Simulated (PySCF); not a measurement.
Several molecules and their computed UV-vis stick spectra, shuffled. The calculation used TDDFT PBE0/def2-SVPD, vertical, gas phase, core orbitals frozen in the response in PySCF. Geometries: GFN2-xTB; one conformer of each isolated species. Triplets are in the Tamm–Dancoff approximation. Ions are computed without counter-ions or solvent.

A. `CC[C@@H]1CC[C@H]1C`
B. `CC(C)=CC(C)C`
C. `C1=C[PH2+]C=CC1`
D. `C=C(C)C(C)(C)C`
E. `C=CCC(C)(C)C`

Lowest singlet levels (six at most, fewer where fewer were computed) with oscillator strengths:

1. 6.68 eV (f 0.019); 7.23 eV (f 0.348); 7.49 eV (f 0.001); 7.59 eV (f 0.013); 7.80 eV (f 0.001); 7.90 eV (f 0.021); T1 4.42 eV
2. 7.78 eV (f 0.029); 7.86 eV (f 0.005); 8.04 eV (f 0.002); 8.12 eV (f 0.005); 8.17 eV (f 0.003); 8.25 eV (f 0.018); T1 7.67 eV
3. 6.29 eV (f 0.002); 6.96 eV (f 0.485); 6.99 eV (f 0.004); 7.05 eV (f 0.019); 7.75 eV (f 0.002); 7.76 eV (f 0.092); T1 4.40 eV
4. 6.01 eV (f 0.008); 6.26 eV (f 0.051); 6.82 eV (f 0.017); 7.04 eV (f 0.000); 7.06 eV (f 0.000); 7.21 eV (f 0.000); T1 4.26 eV
5. 7.08 eV (f 0.059); 7.30 eV (f 0.314); 7.65 eV (f 0.003); 7.73 eV (f 0.027); 7.75 eV (f 0.035); 8.18 eV (f 0.007); T1 4.43 eV

**Question.** Match each spectrum to its molecule.

**Answer.** 1 = D, 2 = A, 3 = B, 4 = C, 5 = E.
- A: S1 at 7.78 eV, HOMO→LUMO (97%); Löwdin shares by element: HOMO carbon 64% or more (atoms not listed hold the other 36%); LUMO carbon 36% or more (atoms not listed hold the other 64%); HOMO -8.00 and LUMO 0.88 eV.
- B: S1 at 6.29 eV, HOMO→LUMO (98%); Löwdin shares by element: HOMO carbon 77% or more (atoms not listed hold the other 23%); LUMO carbon 41% or more (atoms not listed hold the other 59%); HOMO -6.69 and LUMO 0.70 eV; point group Cs.
- C: S1 at 6.01 eV, HOMO→LUMO (96%); Löwdin shares by element: HOMO carbon 62% or more (atoms not listed hold the other 38%); LUMO carbon 73% or more (atoms not listed hold the other 27%); HOMO -12.77 and LUMO -5.63 eV; point group C2v, 3 of its 6 listed states under f = 0.0005.
- D: S1 at 6.68 eV, HOMO→LUMO+1 (74%), HOMO→LUMO (22%); Löwdin shares by element: HOMO carbon 77% or more (atoms not listed hold the other 23%); LUMO carbon 55% or more, hydrogen 12% or more (atoms not listed hold the other 33%); HOMO -7.07 and LUMO 0.56 eV.
- E: S1 at 7.08 eV, HOMO→LUMO+1 (65%), HOMO→LUMO (26%); Löwdin shares by element: HOMO carbon 82% or more (atoms not listed hold the other 18%); LUMO carbon 69% or more, hydrogen 6% or more (atoms not listed hold the other 25%); HOMO -7.38 and LUMO 0.33 eV.

Without π bonds the low states may be Rydberg-like; a valence basis with one diffuse set may place them up to an eV too high.

Time and hardware: 5 timed runs behind this (TDDFT PBE0/def2-SVPD; inputs of 14 to 21 atoms) needed 37 to 58 s of wall time each (median 44 s), on one thread of various Arm Neoverse and Intel Xeon processors (where recorded). Some hosts were shared, so the times are rough.
